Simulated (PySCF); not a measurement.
A PySCF script (with the pyscf-properties extension) for the NMR shieldings of `InChI=1S/2CH3.Al.AsH2/h2*1H3;;1H2/q;;+1;-1`, on a GFN2-xTB geometry:

```python
import basis_set_exchange as bse
import numpy as np
from pyscf import gto, dft
from pyscf.prop import nmr

atoms = """
C    -0.331971    1.877970    0.034882
Al    0.137000   -0.045619    0.294234
C    -1.257834   -1.446406    0.012770
As    2.412331   -0.673113    0.848670
H    -1.322164    2.125070    0.433682
H    -0.348477    2.179058   -1.019863
H     0.384542    2.546075    0.531951
H    -2.171921   -1.255415    0.586195
H    -0.910107   -2.447892    0.300205
H    -1.572772   -1.518158   -1.035546
H     2.216557   -1.692088   -0.256736
H     2.766012    0.349832   -0.212342
"""
names = dict.fromkeys(["C", "Al", "As", "H"], "pcSseg-1")
basis = {el: gto.basis.parse(bse.get_basis(n, elements=[el], fmt="nwchem")) for el, n in names.items()}
mol = gto.M(atom=atoms, basis=basis, charge=0, verbose=0)
mf = dft.RKS(mol, xc="PBE0")
mf.grids.level = 2
mf.grids.alignment = dft.numint.BLKSIZE   # the property module wants whole blocks of grid points
mf.conv_tol = 1e-9
mf.kernel()

calc = nmr.RKS(mf)   # GIAO
C = mf.mo_coeff
Co = C[:, mf.mo_occ > 0]
resp = mf.gen_response(singlet=True, hermi=2)
def vind(x):   # induced exchange potential for any number of trial vectors
    d = np.einsum("pi,xij,qj->xpq", C, 2 * x.reshape(-1, C.shape[1], Co.shape[1]), Co, optimize=True)
    return np.einsum("xpq,pi,qj->xij", resp(d - d.transpose(0, 2, 1)), C, Co, optimize=True).ravel()
mo1, _ = nmr.rhf.solve_mo1(calc, with_cphf=vind)
sigma = calc.kernel(mo1)
for i, s in enumerate(sigma):   # ppm
    w = np.linalg.eigvalsh((s + s.T) / 2)
    print("%2d %-2s iso %8.1f  s11 %8.1f  s22 %8.1f  s33 %8.1f" % (i, mol.atom_pure_symbol(i), w.mean(), *w))
```

Q: What does it print?

A: 
```
 0 C  iso    186.6  s11    175.7  s22    186.9  s33    197.3
 1 Al iso    223.6  s11    142.2  s22    200.9  s33    327.7
 2 C  iso    186.4  s11    175.7  s22    187.9  s33    195.5
 3 As iso   2019.5  s11   1862.6  s22   2053.4  s33   2142.5
 4 H  iso     31.5  s11     27.2  s22     28.7  s33     38.7
 5 H  iso     31.6  s11     28.0  s22     28.3  s33     38.3
 6 H  iso     31.3  s11     26.8  s22     30.0  s33     37.1
 7 H  iso     31.5  s11     27.4  s22     28.5  s33     38.7
 8 H  iso     31.3  s11     26.7  s22     30.1  s33     37.0
 9 H  iso     31.5  s11     27.9  s22     28.3  s33     38.3
10 H  iso     30.5  s11     23.7  s22     25.2  s33     42.6
11 H  iso     30.5  s11     23.6  s22     25.3  s33     42.6
```

These numbers come from an equivalent density-fitted implementation of the same equations, which agrees with the script to about 0.01 ppm for H and up to a few tenths of a ppm for heavy atoms, so last digits may differ.

Relativistic effects, spin–orbit coupling among them, are left out; they matter for As and for the light atoms bonded to it.

Size and cost of the density-fitted run: 139 basis functions, 24 s wall time on 1 thread of an Arm Neoverse N1, shared host; peak memory 0.72 GiB.
